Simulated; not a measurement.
Level of theory: frozen-core CCSD(T)/cc-pVTZ // PBE0-D3(BJ)/def2-TZVP.

Input:
```yaml
crystal:
  periodic: [false, false, false]
  atoms:
    - { symbol: O, position_ang: [-0.980147, -1.337868, -0.569415] }
    - { symbol: S, position_ang: [-0.387604, -0.030626, -0.432201] }
    - { symbol: O, position_ang: [-0.117206, 0.493027, -1.736231] }
    - { symbol: O, position_ang: [-0.905639, 0.852229, 0.637858] }
    - { symbol: O, position_ang: [1.148653, -0.18028, 0.296573] }
    - { symbol: H, position_ang: [-1.859391, 1.148509, 0.662144] }
    - { symbol: H, position_ang: [1.266935, -0.257387, 1.281316] }
    - { symbol: H, position_ang: [1.898799, -0.548218, -0.244453] }
basis:
  gaussian: { orbitals: cc-pVTZ }
correlation:
  method: ccsd_t
total_charge: 2
magnetization:
  spin_polarized: true
  initial_magnetization: 1
```

Output:

```
Functional definition: HF
1186 factors; integrals over basis functions are off by at most 9.6e-4 eV
mean field evaluation 1: about -18982.1967 eV, gradient 4.9e1 eV
mean field evaluation 2: about -18982.2166 eV, gradient 4.9e1 eV
mean field evaluation 4: about -18989.6719 eV, gradient 4.3e0 eV
mean field evaluation 8: about -18989.8839 eV, gradient 4.6e-1 eV
mean field evaluation 16: about -18989.9766 eV, gradient 2.7e-1 eV
mean field evaluation 32: about -18989.8687 eV, gradient 3.8e-1 eV
mean field evaluation 64: about -18989.8652 eV, gradient 1.9e-2 eV
mean field evaluation 96: about -18989.8588 eV, gradient 3.3e-1 eV
mean field evaluation 128: about -18989.1429 eV, gradient 2.8e0 eV
mean field evaluation 160: about -18989.3376 eV, gradient 2.7e-4 eV
mean field evaluation 192: about -18989.3427 eV, gradient 2.6e-1 eV
mean field evaluation 224: about -18987.2905 eV, gradient 4.7e0 eV
mean field evaluation 256: about -18989.2083 eV, gradient 5.8e-1 eV
mean field evaluation 288: about -18986.9581 eV, gradient 4.2e0 eV
mean field evaluation 320: about -18989.3401 eV, gradient 1.1e-1 eV
mean field evaluation 352: about -18989.2325 eV, gradient 7.1e-1 eV
mean field evaluation 384: about -18989.8604 eV, gradient 8.2e-6 eV
mean field -18989.97816324 eV, -697.8688256295 hartree, gradient 1.6e-6 eV, S^2 0.779187; 13 other end points of the search recorded, 0 dependent functions left out
determinant -18989.97816324 eV, -697.8688256295 hartree, with singles and doubles -19020.17398510 eV, -698.9785016156 hartree
determinant -18989.86522639 eV, -697.8646752768 hartree, with singles and doubles -19020.17634868 eV, -698.9785884753 hartree
determinant -18989.86042742 eV, -697.8644989181 hartree, with singles and doubles -19020.23815572 eV, -698.9808598423 hartree
determinant -18989.33757945 eV, -697.8452846094 hartree, with singles and doubles -19019.35464969 eV, -698.9483915944 hartree
determinant -18986.77341126 eV, -697.7510531666 hartree, with singles and doubles -19017.74390646 eV, -698.8891978727 hartree
determinant -18989.97816324 eV, -697.8688256295 hartree, with singles and doubles -19020.16748061 eV, -698.9782625798 hartree
determinant -18989.86522639 eV, -697.8646752768 hartree, with singles and doubles -19020.16398635 eV, -698.9781341683 hartree
determinant -18989.86042742 eV, -697.8644989181 hartree, with singles and doubles -19020.18736493 eV, -698.9789933153 hartree
9 core orbitals not correlated
reference -18989.86042742 eV, -697.8644989181 hartree; 16, 15 occupied and 171, 172 virtual orbitals, 1186 factors
second order -29.95101903 eV of doubles, -0.00000000 eV of singles
cycle   1  -30.32693982 eV  change   -2.3e-6 eV  update   4.1e-6
perturbative correction -1.37861701 eV, -0.0506632407 hartree
Total energy: -19021.56598425 eV, -699.0296566408 hartree
```

Cost: around 80 core-minutes (rough).
